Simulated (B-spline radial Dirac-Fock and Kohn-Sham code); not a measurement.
Am⁷⁺: L3-M45M45 lines in intermediate coupling

System: americium as Am⁷⁺ in the configuration [Xe] 4f14 5d10 5f3 6s2 6p5.

Method: multi-electron Dirac-Fock with separately optimised hole states, Breit and Lamb-shift corrections added in first order. Computed with a radial B-spline solver. The two-hole levels come from diagonalising the Coulomb interaction among the jj configurations; intensities are independent-particle Coulomb rates. Kinetic energies are from the vacuum level. No correlation. Open outer shells are spectators and are not coupled to the holes.

```tsv
kinetic energy (eV)	J	leading jj holes (weight)	leading LS term (weight)
10057.7	0	M4M4 (1.00)	³P0 (0.55)
10089.4	2	M4M4 (1.00)	³F2 (0.64)
10282.6	4	M4M5 (1.00)	¹G4 (0.83)
10283.7	1	M4M5 (1.00)	³P1 (1.00)
10289.7	2	M4M5 (1.00)	³P2 (0.51)
10302.7	3	M4M5 (1.00)	³F3 (1.00)
10466.6	0	M5M5 (1.00)	¹S0 (0.55)
10493.6	2	M5M5 (1.00)	¹D2 (0.49)
10504.9	4	M5M5 (1.00)	³F4 (0.83)
```

The intensity is shared as follows: 10282.6 eV 47.2 %, 10504.9 eV 25.7 %, 10302.7 eV 8.0 %, 10493.6 eV 7.8 %, 10289.7 eV 6.1 %, 10089.4 eV 2.7 %, 10466.6 eV 1.5 %, 10057.7 eV 0.5 %, 10283.7 eV 0.5 %.

The strongest line, by its leading LS label ¹G4, lies at 10282.6 eV. The mean weight of the leading component is 1.00 in jj and 0.71 in LS coupling, so jj labels describe these levels better.
